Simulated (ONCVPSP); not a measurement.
Which change was made? (Bk, ONCV)

* Element: Bk (Z = 97)
* Generator: ONCVPSP 4.0.1
* Type: optimised norm-conserving Vanderbilt (ONCV)
* Functional: PBE
* Relativity: scalar-relativistic
* Frozen core: [Xe] 4f14 5d10
* Valence charge: 19
* Reference configuration: 5f9 6s2 6p6 6d1 7s1
* Partial waves: 6s+7s: rc 1.85 bohr, ncon 3, nbas 6, qcut 6.5 1/bohr, 2 projectors; 6p: rc 2.70 bohr, ncon 4, nbas 8, qcut 6 1/bohr, 2 projectors, debl 3.4 Ha; 6d: rc 3.05 bohr, ncon 4, nbas 7, qcut 2.9 1/bohr, 3 projectors, debl 3.3 Ha; 5f: rc 1.05 bohr, ncon 5, nbas 10, qcut 11.5 1/bohr, 1 projector
* Local potential: polynomial inside 1.05 bohr (lpopt 1, dvloc0 0 Ha)
* Core correction: polynomial model core, fcfact 0.75

Cutoffs, loose and tight: the cutoffs (Ha) at which the residual kinetic energy of the hardest occupied pseudo-wave falls to 1 and 0.1 mHa per electron. They do not see the model core or the augmentation charge, which bear on the density cutoff. Test errors are all-electron minus pseudo excitation energies from the reference, over the configurations 5f9 6s2 6p6 6d0 7s2; 5f9 6s2 6p6 6d0 7s1; 5f9 6s2 6p6 6d0 7s0; 5f8 6s2 6p6 6d1 7s2; variants that change the core or the reference have their own tests. The largest error is taken over the tests solved by every variant that gives reliable tests at all, those not shown here included: 5f8 6s2 6p6 6d1 7s2; 5f9 6s2 6p6 6d0 7s1; 5f9 6s2 6p6 6d0 7s2.

The base gives: outcome: generated; cutoff, loose: 103 Ha; cutoff, tight: 347 Ha; bound ghosts: s; GHOST(+) flags above zero: p, d; largest test error (meV): +45.

(1) After one change the result is: outcome: generated, projector energies reset by the program; cutoff, loose: 103 Ha; cutoff, tight: 346 Ha; bound ghosts: s; GHOST(+) flags above zero: p, d; largest test error (meV): +55. Which change was it?
A. f: nproj 0; local potential the f channel
B. reference 5f9 6s2 6p6 7s1; wave 6d: rc 3.05 bohr, ncon 4, nbas 7, qcut 2.9 1/bohr, 3 projectors, debl 3.3 Ha becomes d scattering state at 0.27 Ha: rc 3.05 bohr, ncon 4, nbas 7, qcut 2.9 1/bohr, 3 projectors, debl 3.3 Ha
C. f: qcut 14.6

## Answers

(1) B. The others give: f: nproj 0; local potential the f channel → outcome: generated; cutoff, loose: 103 Ha; cutoff, tight: 347 Ha; bound ghosts: s, p; GHOST(+) flags above zero: s, d; largest test error (meV): +44 | f: qcut 14.6 → outcome: generated; cutoff, loose: 83 Ha; cutoff, tight: 96 Ha; bound ghosts: s; GHOST(+) flags above zero: p, d; largest test error (meV): +45.

Cost: 4 timed runs behind this needed 8.2 to 8.9 s of wall time each, on one thread (processor not recorded).
